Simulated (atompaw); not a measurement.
# Cf (Z = 98): PAW (atompaw) pseudisation with LDA (PW92), scalar-relativistic reference atom.

atompaw 4.2.0.5 was run on this input:

```
Cf 98
LDA-PW scalarrelativistic loggrid 2001 logderivrange -6 5 276
7 7 6 5 0 0
7 0 1.5
7 1 0
6 2 0
5 3 10
0 0 0
c
c
c
c
c
v
v
c
c
c
c
v
v
c
c
c
v
c
v
3
3.00 2.55 2.90 2.45
n
n
y
3.15
n
y
0.15
n
custom rrkj gramschmidtortho besselshape
4 0 vpsmatchnc
1.65
1.75
2.85
3.00
3.00
3.00
1.75
1.75
PWSCFOUT
UPFDX 0.0125d0 UPFXMIN -7.d0 UPFZMESH 98.d0
END
```

Command:

```bash
atompaw < Cf.input > Cf.log
```

Output (summary file):

```
[... start of the log left out ...]
         rc =    3.0060963207262907
        irc =         1530
   rc_shape =    2.5610104438759471
    rc_vloc =    2.9031823828435805
    rc_core =    2.4561618706750870
   Vloc: VPS match (norm-conservation) with l= 4;e=   0.0000E+00
   Projector type: RRKJ pseudization + Gram-Schmidt ortho.
   Bessel compensation charge shape zeroed at   2.5610E+00

 Number of basis functions     8
 No.   n  nodes  l      Energy         Cp coeff         Occ
  1    6    5    0   -0.4395425E+01  0.1000000E+01  0.2000000E+01
  2    7    6    0   -0.5021954E+00  0.4494646E-01  0.1500000E+01
  3    6    4    1   -0.2026575E+01  0.1000000E+01  0.6000000E+01
  4    7    5    1   -0.2195149E+00 -0.6074744E+00  0.0000000E+00
  5    6    3    2   -0.2717143E+00  0.1000000E+01  0.0000000E+00
  6  999    4    2    0.3150000E+01  0.2105161E+01  0.0000000E+00
  7    5    1    3   -0.5463995E+00  0.1000000E+01  0.1000000E+02
  8  999    2    3    0.1500000E+00  0.1465650E-01  0.0000000E+00

 Eigenvalues of overlap operator (in the basis of projectors):
    1       -1.19508320E+00
    2        1.87820067E-01
    3        9.19637060E-01
    4        1.22211281E+00
    5        5.48633841E+00
    6        5.62474117E+00
    7        4.87847817E+01
    8        1.48255073E+02

The overlap operator has at least one negative eigenvalue!
It might be not positive definite...
Program is stopping.
This probably means that your projectors are too similar
or that your PAW basis is incomplete.
Advice: try to change your input parameters (f.i. : reference energies).
```

The run stopped because the overlap operator built from these waves and projectors is not positive definite.

The run took about 15 s on one core of a shared server CPU.
